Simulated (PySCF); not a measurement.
Cu(NCMe)(SeMe): computed shieldings and shifts

Cu(NCMe)(SeMe), C3H6CuNSe, point group C1.

Bonds: Cu1-N2 1.871 Å, Cu1-Se8 2.252 Å, N2-C3 1.156 Å, C3-C4 1.447 Å, Se8-C9 1.967 Å. C4 carries H5, H6, H7; C9 carries H10, H11, H12.

GIAO calculations in PySCF on the PBE0-D3(BJ)/def2-SVP structure: isolated species, non-relativistic, equivalent atoms averaged; basis pcSseg-1 (pcSseg-2 on Cu).

Problem. Give the isotropic shieldings (ppm) with B3LYP, PBE, PBE0.

Solution. 
```json
{"atoms": "Se8", "environment": "selenium bonded to C, Cu", "B3LYP": "2029", "PBE": "1965", "PBE0": "2129"}
{"atoms": "Cu1", "environment": "Cu bonded to N, Se", "B3LYP": "975", "PBE": "765", "PBE0": "1035"}
{"atoms": "N2", "environment": "nitrogen bonded to C, Cu", "B3LYP": "30.9", "PBE": "41.1", "PBE0": "34.4"}
{"atoms": "C3", "environment": "carbon bonded to C, N", "B3LYP": "66.7", "PBE": "73.6", "PBE0": "69.6"}
{"atoms": "C9", "environment": "carbon bonded to Se, 3 H", "B3LYP": "174.4", "PBE": "175.0", "PBE0": "180.5"}
{"atoms": "C4", "environment": "carbon bonded to C, 3 H", "B3LYP": "178.3", "PBE": "178.6", "PBE0": "182.9"}
{"atoms": "H5/H6/H7", "environment": "hydrogen on a carbon bonded to C", "B3LYP": "29.18", "PBE": "28.99", "PBE0": "29.05"}
{"atoms": "H10/H11/H12", "environment": "hydrogen on a carbon bonded to Se", "B3LYP": "29.84", "PBE": "29.58", "PBE0": "29.76"}
{"atoms": "HOMO–LUMO gap (eV)", "environment": "–", "B3LYP": "3.45", "PBE": "2.08", "PBE0": "3.89"}
```

Problem. And the chemical shifts, against references computed in the same way?

Solution. 
```tsv
atoms	nucleus, reference	B3LYP	PBE	PBE0
Se8	⁷⁷Se, Me2Se	-348	-295	-359
N2	¹⁵N, NH3	232.6	223.9	231.3
C3	¹³C, TMS	112.5	106.5	114.8
C9	¹³C, TMS	4.8	5.1	3.9
C4	¹³C, TMS	1.0	1.4	1.5
H5/H6/H7	¹H, TMS	2.20	2.21	2.21
H10/H11/H12	¹H, TMS	1.55	1.61	1.51
```

Problem. Which part of the shielding of Se8 depends on the functional?

Solution. Diamagnetic: B3LYP 2998, PBE 2998, PBE0 2998 ppm; paramagnetic: B3LYP -970, PBE -1033, PBE0 -870 ppm. The diamagnetic part, set mainly by inner electrons, hardly moves; the paramagnetic part goes with low-lying magnetically allowed excitations and carries the spread.

Problem. What couplings does PBE/pcJ-1 (pcSseg-1 on Cu, pcSseg-1 on Se) (spin–dipole term only in couplings to heteroatoms) give?

Solution. ¹J(C9,H10) = 133.4, ¹J(C4,H5) = 131.8, ¹J(C3,C4) = 64.1, ¹J(N2,C3) = -31.9, ²J(H5,H6) = -16.3, ²J(H10,H11) = -9.8, ²J(C3,H5) = -8.8 Hz (averaged over equivalent pairs; isotopes ¹³C, ¹H, ¹⁵N).

Relativistic effects, spin–orbit coupling among them, are left out; they matter for Se and for the light atoms bonded to it. Experimental scales use liquid or dissolved standards, which lie at an offset from isolated NH3 (liquid NH3: subtract about 20 ppm). Unscaled 15N shifts of sp2 nitrogen come out 20 to 40 ppm too high even then.

Time and hardware: 4 timed runs behind this (inputs of 12 atoms) took 38 to 64 s of wall time each, on one thread of Intel Xeon Platinum 8375C. Of these: B3LYP/pcSseg-1 Cu:pcSseg-2 NMR shielding, 38 s; PBE0/pcSseg-1 Cu:pcSseg-2 NMR shielding, 58 s; PBE/pcSseg-1 Cu:pcSseg-2 NMR shielding, 64 s. This isn't a like-for-like benchmark. The hosts were shared with other jobs.
